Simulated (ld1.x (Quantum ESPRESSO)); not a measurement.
Scattering properties, PAW potential for europium (Eu)

Eu, PAW, made with ld1.x (Quantum ESPRESSO) 7.5 (BLYP, scalar-relativistic). Core [Kr] 4d10, reference 4f7 5s2 5p6 5d0 6s2 6p0. Waves: 5s (bound): rcut 2.05, rcutus 2.50 bohr; 6s (bound): rcut 2.05, rcutus 2.50 bohr; 5p (bound): rcut 2.15, rcutus 2.80 bohr; 6p (bound, empty): rcut 2.15, rcutus 2.80 bohr; 5d (bound, empty): rcut 3.25, rcutus 4.40 bohr; 5d channel at 0.65 Ry: rcut 3.25, rcutus 4.40 bohr; 4f (bound): rcut 0.55, rcutus 0.70 bohr; 4f channel at 2.5 Ry: rcut 0.55, rcutus 0.70 bohr. Local part: all-electron potential smoothed inside 2.90 bohr (lloc = -1). Core correction: Bessel-smoothed model core inside 0.50 bohr. Augmentation charge: BESSEL, radius 0.40 bohr.

The phase is arctan(r·u′/u) with u = r·R(r), unwrapped; energies in Ry, scanned from -5 to 5 Ry. A pole is an energy at which the radial function vanishes at the test radius. The pseudo phase is shifted by a multiple of π to meet the all-electron one at the reference energy, and phase errors are pseudo minus all-electron; the curves can meet again beyond the range given. Levels narrower than the energy grid can be missing from the lists of poles.

For each channel, where are the poles, and over which energies does the pseudopotential scatter like the atom?

```
channel  radius (bohr)  reference energy (Ry)  poles, all-electron     poles, pseudo  unbroken range about the reference energy with phases within 0.05 rad  phase error 1 Ry above the reference energy (rad)
      s           4.77                  -0.26           0.12, 2.57  0.12, 2.21, 4.37                                                              below 0.9                                             -0.016
      p           4.77                  -0.08           0.64, 3.28        0.63, 2.65                                                              below 1.3                                             -0.007
      d           4.77                  -0.10     0.03, 1.70, 4.58  0.03, 1.57, 4.00                                                              below 1.8                                             -0.010
      f           4.77                  -0.18           1.33, 3.44        1.33, 3.44                                                              below 4.6                                             +0.002
```

Phases in the f channel:

```
E (Ry)  all-electron  pseudo
 -5.00         1.480   1.480
 -4.48         1.475   1.475
 -3.96         1.469   1.469
 -3.44         1.462   1.462
 -2.92         1.454   1.454
 -2.40         1.443   1.443
 -1.88         1.428   1.428
 -1.36         1.407   1.407
 -0.84         1.374   1.374
 -0.32         1.303   1.303
  0.20         1.119   1.119
  0.72        -0.857  -0.854
  1.24        -1.535  -1.535
  1.76        -1.733  -1.733
  2.28        -3.327  -3.326
  2.80        -4.576  -4.576
  3.32        -4.695  -4.695
  3.84        -4.769  -4.767
  4.36        -4.891  -4.882
  4.88        -6.569  -6.140
```

The run behind this took 2.2 s (wall time) on one thread (processor not recorded).
